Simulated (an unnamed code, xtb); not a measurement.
Breaking the C4–H6 bond in C2H5Al (SMILES C=[CH][AlH2]) (multiplicity 1 held, fragments rigid). Energies count from the point at 1.089 Å.
Geometry at that point (charge 0, multiplicity 1):
```xyz
8

Al    -0.13640     0.16293     1.16258
H     -0.81514     1.59102     1.21762
H      0.17826    -0.64445     2.48572
C      0.29152    -0.55238    -0.58963
C      0.01803     0.14494    -1.69878
H      0.75945    -1.52587    -0.73006
H      0.24169    -0.21990    -2.69844
H     -0.44827     1.12572    -1.65786
```

Restricted levels (R-, RO-) in cc, def2 and unpolarised 6-31G sets keep to the state of the molecule at rest. U- levels take the lowest unrestricted solution at each point, which mixes spins at long bonds. Active spaces are followed from a long bond inwards. Levels need not reach the same state.

Frozen-core correlation.

The values were computed with the unnamed code (Gaussian basis) for Hartree–Fock, density functionals and correlated methods; xtb for the GFN methods. Each number belongs to the level named beside it. The GFN methods have no spin term and hold the electronic entropy of 300 K.

```tsv
level	energy at R = 3.485 Å (kJ/mol)
GFN2-xTB	468.2
R-MP2/cc-pV(D+d)Z	___
U-MP2/cc-pV(D+d)Z	466.0
R-SCS-MP2/cc-pV(D+d)Z	___
U-CCSD/cc-pV(D+d)Z	441.3
R-CCSD(T)/cc-pV(D+d)Z	378.7
FIC-NEVPT4(SD) on CASSCF(2,2)/cc-pV(D+d)Z	439.6
FIC-MRCISD on CASSCF(2,2)/cc-pV(D+d)Z	438.5
FIC-MRCISD+Q on CASSCF(2,2)/cc-pV(D+d)Z	440.2
```

The R-CCSD(T) value lies well below the multireference ones because coupled cluster with perturbative triples on a closed-shell reference breaks down at so long a bond: this is a failure of the method, not the bond's true energy.

What belongs in the gaps?


- R-MP2/cc-pV(D+d)Z, energy at R = 3.485 Å (kJ/mol): 594.0
- R-SCS-MP2/cc-pV(D+d)Z, energy at R = 3.485 Å (kJ/mol): 568.4

Doubts at one or more of the structures used: a restricted determinant that unrestricted orbitals would lower (R-MP2/cc-pV(D+d)Z, R-SCS-MP2/cc-pV(D+d)Z, R-CCSD(T)/cc-pV(D+d)Z); a spin-contaminated determinant (U-MP2/cc-pV(D+d)Z, U-CCSD/cc-pV(D+d)Z); other coupled-cluster roots lie near (R-CCSD(T)/cc-pV(D+d)Z); T1 above 0.05 (R-CCSD(T)/cc-pV(D+d)Z).

The unnamed code is a program for electronic structure.
